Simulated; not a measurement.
Reactions of Cl2H3InOSi (`[SiH3][O][In]([Cl])[Cl]`).

Computed with an electronic-structure code on PBE0-D4/def2-TZVP structures; ΔE is electronic, products minus reactants. CCSD(T)/CBS adds triple-zeta CCSD(T) − MP2 to the extrapolated MP2 energy (def2 sets, frozen cores). This one scheme is used for every species, atoms too. Functionals use def2-TZVPP. No spin–orbit coupling; open shells (•) take unrestricted orbitals. Spin–orbit coupling would lower the free atoms: a little for Cl, O, Si; strongly for In. def2 core potentials past Kr. Bonds to As, Br, In, Sn are less sure, by a few kJ/mol each and by 10 to 20 or more in all where they break to atoms, as the def2 sets lack core-valence functions. Scalar relativity is left out up to krypton. Each species was taken in one conformer, which may not be the lowest.

```csv
reaction,r2SCAN-D4 (kJ/mol),CCSD(T)/CBS(def2) (kJ/mol)
`[SiH3][O][In]([Cl])[Cl]` + HCl → `[Cl][In]([Cl])[Cl]` + `O[SiH3]`,-73,-65
`[SiH3][O][In]([Cl])[Cl]` + `[OH][Sn][OH]` → `[OH][In]([Cl])[O][SiH3]` + `[OH][Sn][Cl]`,25,26
`[SiH3][O][In]([Cl])[Cl]` + CH₃SH → `C[S][In]([Cl])[Cl]` + `O[SiH3]`,-56,-49
`[SiH3][O][In]([Cl])[Cl]` + `O[SiH](Br)O[SiH3]` → `[SiH3]O[SiH](Br)O[SiH3]` + `[OH][In]([Cl])[Cl]`,-7,-5
`[SiH3][O][In]([Cl])[Cl]` → 2 Cl• + 3 H• + In• + O• + Si•,2413,2433
`[SiH3][O][In]([Cl])[Cl]` + NH₃ → `[NH2][In]([Cl])[O][SiH3]` + HCl,97,93
`[SiH3][O][In]([Cl])[Cl]` + `SC1CO1` → `[SiH3]SC1CO1` + `[OH][In]([Cl])[Cl]`,34,41
`[SiH3][O][In]([Cl])[Cl]` + `C[SiH](Br)Br` → `[SiH3][SiH](Br)Br` + `C[O][In]([Cl])[Cl]`,203,213
`[SiH3][O][In]([Cl])[Cl]` → `[O][In]([Cl])[Cl]`• + `[SiH3]`•,511,556
`[SiH3][O][In]([Cl])[Cl]` + `C[As]1C[SiH2]1` → `[SiH3][As]1C[SiH2]1` + `C[O][In]([Cl])[Cl]`,122,131
```

Largest T1 diagnostic: 0.018, for `[OH][Sn][OH]`.

Wall-clock times of runs on species here (2 to 13 atoms): PBE0-D4/def2-TZVPP single point (23 runs), 0.2 to 7 s each on 2 to 4 threads, plus one NVIDIA H100 GPU for one of the runs; PBE0-D4/def2-TZVP vibrational analysis (20 runs), 1.5 s to 4.5 min each on 2 to 4 threads. They ran on various AMD EPYC, Arm Neoverse and Intel Xeon processors (where recorded). Some hosts and some GPUs were shared, and the program was a development build.
